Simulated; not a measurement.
Consider the redistribution: `[SiH3][SbH2]` + `N[SiH]1CN1` → `N[SiH2][SbH2]` + `C1N[SiH2]1`.

Program: an electronic-structure code. Geometries: PBE0-D4/def2-TZVP. ΔE: electronic, gas phase. CBS: MP2 limit from def2 TZ/QZ plus the TZ coupled-cluster correction, frozen cores. DFT in def2-TZVPP. B3LYP here is the variant with VWN-RPA as its local correlation; programs differ in this. HSE06 is defined as in plane-wave codes. def2 core potentials past Kr. For Sb outer-core shells are correlated without core-valence functions, which leaves a few kJ/mol of doubt a bond. Each species was taken in one conformer, which may not be the lowest.

```json
{"level": "LDA (SPW92)", "ΔE (kJ/mol)": "26.9", "difference from CCSD(T)/CBS": "1.5"}
{"level": "PBE-D4", "ΔE (kJ/mol)": "23.8", "difference from CCSD(T)/CBS": "-1.6"}
{"level": "revPBE-D4", "ΔE (kJ/mol)": "22.7", "difference from CCSD(T)/CBS": "-2.7"}
{"level": "BLYP-D4", "ΔE (kJ/mol)": "23.7", "difference from CCSD(T)/CBS": "-1.7"}
{"level": "r2SCAN-D4", "ΔE (kJ/mol)": "27.0", "difference from CCSD(T)/CBS": "1.6"}
{"level": "B97M-V", "ΔE (kJ/mol)": "28.0", "difference from CCSD(T)/CBS": "2.6"}
{"level": "PBE0-D4", "ΔE (kJ/mol)": "26.2", "difference from CCSD(T)/CBS": "0.8"}
{"level": "r2SCANh-D4", "ΔE (kJ/mol)": "27.5", "difference from CCSD(T)/CBS": "2.1"}
{"level": "r2SCAN0-D4", "ΔE (kJ/mol)": "28.3", "difference from CCSD(T)/CBS": "2.9"}
{"level": "BHLYP-D4", "ΔE (kJ/mol)": "28.2", "difference from CCSD(T)/CBS": "2.8"}
{"level": "CAM-B3LYP-D4", "ΔE (kJ/mol)": "28.1", "difference from CCSD(T)/CBS": "2.7"}
{"level": "ωB97X-V", "ΔE (kJ/mol)": "27.1", "difference from CCSD(T)/CBS": "1.7"}
{"level": "ωB97M-V", "ΔE (kJ/mol)": "26.7", "difference from CCSD(T)/CBS": "1.3"}
{"level": "B2PLYP", "ΔE (kJ/mol)": "26.4", "difference from CCSD(T)/CBS": "1.0"}
{"level": "PBE-QIDH", "ΔE (kJ/mol)": "27.2", "difference from CCSD(T)/CBS": "1.8"}
{"level": "PBE", "ΔE (kJ/mol)": "24.3", "difference from CCSD(T)/CBS": "-1.1"}
{"level": "revPBE", "ΔE (kJ/mol)": "23.7", "difference from CCSD(T)/CBS": "-1.7"}
{"level": "BLYP", "ΔE (kJ/mol)": "24.9", "difference from CCSD(T)/CBS": "-0.5"}
{"level": "r2SCAN", "ΔE (kJ/mol)": "27.1", "difference from CCSD(T)/CBS": "1.7"}
{"level": "PBE0", "ΔE (kJ/mol)": "26.7", "difference from CCSD(T)/CBS": "1.3"}
{"level": "B3LYP", "ΔE (kJ/mol)": "26.9", "difference from CCSD(T)/CBS": "1.5"}
{"level": "r2SCANh", "ΔE (kJ/mol)": "27.6", "difference from CCSD(T)/CBS": "2.2"}
{"level": "r2SCAN0", "ΔE (kJ/mol)": "28.5", "difference from CCSD(T)/CBS": "3.1"}
{"level": "HSE06", "ΔE (kJ/mol)": "26.6", "difference from CCSD(T)/CBS": "1.2"}
{"level": "BHLYP", "ΔE (kJ/mol)": "29.3", "difference from CCSD(T)/CBS": "3.9"}
{"level": "CAM-B3LYP", "ΔE (kJ/mol)": "28.6", "difference from CCSD(T)/CBS": "3.2"}
{"level": "LC-ωPBE", "ΔE (kJ/mol)": "29.2", "difference from CCSD(T)/CBS": "3.8"}
{"level": "RPA@PBE/def2-TZVPP", "ΔE (kJ/mol)": "23.5", "difference from CCSD(T)/CBS": "-1.9"}
{"level": "HF/def2-SVP", "ΔE (kJ/mol)": "30.0", "difference from CCSD(T)/CBS": "4.6"}
{"level": "MP2/def2-SVP", "ΔE (kJ/mol)": "24.2", "difference from CCSD(T)/CBS": "-1.2"}
{"level": "HF/def2-TZVPP", "ΔE (kJ/mol)": "31.6", "difference from CCSD(T)/CBS": "6.2"}
{"level": "MP2/def2-TZVPP", "ΔE (kJ/mol)": "25.2", "difference from CCSD(T)/CBS": "-0.2"}
{"level": "SCS-MP2/def2-TZVPP", "ΔE (kJ/mol)": "25.5", "difference from CCSD(T)/CBS": "0.1"}
{"level": "CCSD/def2-TZVPP", "ΔE (kJ/mol)": "27.0", "difference from CCSD(T)/CBS": "1.6"}
{"level": "HF/def2-QZVPP", "ΔE (kJ/mol)": "31.7", "difference from CCSD(T)/CBS": "6.3"}
{"level": "MP2/def2-QZVPP", "ΔE (kJ/mol)": "25.0", "difference from CCSD(T)/CBS": "-0.4"}
{"level": "SCS-MP2/def2-QZVPP", "ΔE (kJ/mol)": "25.4", "difference from CCSD(T)/CBS": "0.0"}
{"level": "HF/CBS(def2)", "ΔE (kJ/mol)": "31.8", "difference from CCSD(T)/CBS": "6.4"}
{"level": "MP2/CBS(def2)", "ΔE (kJ/mol)": "24.7", "difference from CCSD(T)/CBS": "-0.7"}
{"level": "CCSD/CBS(def2)", "ΔE (kJ/mol)": "26.5", "difference from CCSD(T)/CBS": "1.1"}
{"level": "CCSD(T)/CBS", "ΔE (kJ/mol)": "25.4", "difference from CCSD(T)/CBS": "0"}
```

Largest T1 diagnostic among the species: 0.014.

In def2-TZVPP, CCSD(T) changes the Hartree–Fock value by −5.7 kJ/mol (the triples alone add −1.1 kJ/mol) and MP2 changes it by −6.4 kJ/mol. Leaving LDA and LC-ωPBE aside and taking each functional with its dispersion term where it has one, the values spread over 5.6 kJ/mol, from revPBE-D4 to r2SCAN0-D4.

CCSD(T)/CBS has its own doubt, a few kJ/mol and more with outer-core shells, so smaller differences from it don't rank the levels.

Wall-clock times of runs on species here (7 to 10 atoms): BLYP-D4/def2-TZVPP single point (4 runs), 1.4 to 2.6 s each; LC-wPBE/def2-TZVPP single point (4 runs), 1.8 to 3.4 s each; B3LYP-D4/def2-TZVPP single point (4 runs), 2.9 to 6 s each; r2SCANh-D4/def2-TZVPP single point (4 runs), 2.8 to 6.5 s each; wB97M-V/def2-TZVPP single point (4 runs), 6.5 to 16 s each; PBE0-D4/def2-TZVP vibrational analysis (4 runs), 72 s to 2.5 min each. They ran on 2 threads of Arm Neoverse V1 or Intel Xeon 6975P-C (where recorded). Some hosts were shared with other jobs. The program was a development build.
